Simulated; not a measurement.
Consider the ligand exchange at the Si–O bond: `B[SiH2]O[SiH2]F` + CH₃NH₂ → `CN[SiH2]F` + `B[SiH2]O`.

Calculated with an electronic-structure code (gas phase, PBE0-D4/def2-TZVP geometries, no zero-point term in ΔE). CCSD(T)/CBS adds triple-zeta CCSD(T) − MP2 to the extrapolated MP2 energy (def2 sets, frozen cores). Functionals use def2-TZVPP. B3LYP here is the variant with VWN-RPA as its local correlation; programs differ in this. One conformer a species, not always the lowest.

`B[SiH2]O[SiH2]F`:

Z-matrix (Å, degrees):
```
Si
O 1 1.651
B 1 2.004 2 114.9
H 1 1.491 2 107.4 3 121.5
H 1 1.490 2 108.1 3 -122.4
Si 2 1.615 1 144.6 3 11.0
H 3 1.196 1 123.9 2 1.0
H 3 1.197 1 118.6 2 -179.3
F 6 1.596 2 109.6 1 53.8
H 6 1.480 2 110.9 1 -63.8
H 6 1.476 2 108.8 1 171.4
```

CH₃NH₂:

Cartesian coordinates in Å:
```
C -0.436 -0.253 0.263
N 0.470 0.644 -0.434
H -0.022 -1.241 0.512
H -1.329 -0.411 -0.347
H -0.764 0.215 1.193
H 0.779 0.233 -1.306
H 1.301 0.812 0.119
```

`CN[SiH2]F`:

Z-matrix (Å, degrees):
```
C
N 1 1.449
H 1 1.096 2 112.9
H 1 1.094 2 111.2 3 122.0
H 1 1.092 2 109.4 3 -119.7
Si 2 1.693 1 125.5 3 98.3
H 2 1.007 1 113.9 3 -65.7
F 6 1.606 2 114.8 1 -76.1
H 6 1.481 2 108.5 1 41.1
H 6 1.480 2 108.0 1 165.7
```

`B[SiH2]O`:

Cartesian coordinates in Å:
```
B 0.409 0.503 -1.218
Si -0.016 0.099 0.699
O -1.194 -1.033 0.965
H 0.047 -0.170 -2.141
H 1.104 1.443 -1.474
H -0.477 1.313 1.422
H 1.288 -0.322 1.308
H -1.161 -1.833 0.439
```

| level | ΔE (kJ/mol) | difference from CCSD(T)/CBS |
| --- | --- | --- |
| PBE-D4 | 47.9 | -10.4 |
| r2SCAN-D4 | 56.3 | -2.0 |
| PBE0-D4 | 52.6 | -5.7 |
| B3LYP-D4 | 58.4 | 0.1 |
| ωB97X-V | 56.5 | -1.8 |
| ωB97M-V | 55.3 | -3.0 |
| B2PLYP | 57.8 | -0.5 |
| PBE | 46.9 | -11.4 |
| r2SCAN | 55.8 | -2.5 |
| PBE0 | 51.5 | -6.8 |
| B3LYP | 56.8 | -1.5 |
| HF/def2-TZVPP | 71.6 | 13.3 |
| MP2/def2-TZVPP | 56.9 | -1.4 |
| SCS-MP2/def2-TZVPP | 60.1 | 1.8 |
| CCSD/def2-TZVPP | 60.3 | 2.0 |
| CCSD(T)/def2-TZVPP | 58.3 | 0.0 |
| HF/def2-QZVPP | 73.2 | 14.9 |
| MP2/def2-QZVPP | 57.5 | -0.8 |
| SCS-MP2/def2-QZVPP | 60.6 | 2.3 |
| HF/CBS(def2) | 73.4 | 15.1 |
| MP2/CBS(def2) | 56.9 | -1.4 |
| CCSD/CBS(def2) | 60.3 | 2.0 |
| CCSD(T)/CBS | 58.3 | 0 |

Largest T1 diagnostic among the species: 0.012.

From PBE to PBE0 (25 % exact exchange), in def2-TZVPP and without D4, ΔE moves by +4.6 kJ/mol. In def2-TZVPP, CCSD(T) changes the Hartree–Fock value by −13.4 kJ/mol (the triples alone add −2.0 kJ/mol) and MP2 changes it by −14.7 kJ/mol.

CCSD(T)/CBS has its own doubt, a few kJ/mol and more with outer-core shells, so smaller differences from it don't rank the levels.

Wall times of runs on species here (7 to 11 atoms): PBE-D4/def2-TZVPP single point (4 runs), 1.1 to 3.2 s each on 2 to 4 threads; B3LYP-D4/def2-TZVPP single point (4 runs), 1.5 to 7 s each on 2 to 4 threads; wB97X-V/def2-TZVPP single point (4 runs), 3.4 to 13 s each on 2 to 4 threads; wB97M-V/def2-TZVPP single point (4 runs), 4.1 to 13 s each on 2 to 4 threads; CCSD(T)/def2-TZVPP single point (4 runs), 7 s to 2.5 min each on 2 to 4 threads, plus one NVIDIA H100 GPU for one of the runs; PBE0-D4/def2-TZVP vibrational analysis (3 runs), 25 s to 3.2 min each on 2 threads. They ran on AMD EPYC 7R13 or Arm Neoverse V2 (where recorded). Some hosts and some GPUs were shared with other jobs. The program was a development build.
